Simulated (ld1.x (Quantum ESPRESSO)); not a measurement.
# An odd input for ld1.x (Quantum ESPRESSO) 7.5 (lead)

Command:

```bash
ld1.x < Pb.in > Pb.out
```

Input:

```
&input
   title='Pb', zed=82., rel=3, dft='REVPBE', iswitch=3,
   config='[Xe] 4f14 5d10 6s2 6p2', rel_dist='average',
   nld=5, rlderiv=2.45, eminld=-4.0, emaxld=5.0, deld=0.02
 /
 &inputp
   pseudotype=2, tm=.true., lloc=2,
   nlcc=.true., new_core_ps=.true., rcore=1.40,
   file_pseudopw='Pb.UPF', file_wfcaegen='ae.wfc', file_wfcncgen='nc.wfc', file_beta='beta', file_chi='chi'
 /
3
6S  1  0   2.00   0.00  1.60  1.60  0.0
6P  2  1   2.00   0.00  2.25  2.25  0.0
5D  3  2  10.00   0.00  1.50  1.50  0.0
 &test
   configts(1)='5d10 6s2 6p2'
 /
```

Output:

```
Program LD1 v.7.5

 %%%%%%%%%%%%%%%%%%%%%%%%%%%%%%%%%%%%%%%%%%%%%%%%%%%%%%%%%%%%%%%%%%%%%%%%%%%%%%
     Error in routine ld1_readin (1):
     wrong rel
 %%%%%%%%%%%%%%%%%%%%%%%%%%%%%%%%%%%%%%%%%%%%%%%%%%%%%%%%%%%%%%%%%%%%%%%%%%%%%%

     stopping ...
```

Q: This input was made by a single change from one that runs to its end. What was changed?

A: The change: rel changed from 2 to 3. The program refuses the input: "ld1_readin: wrong rel".
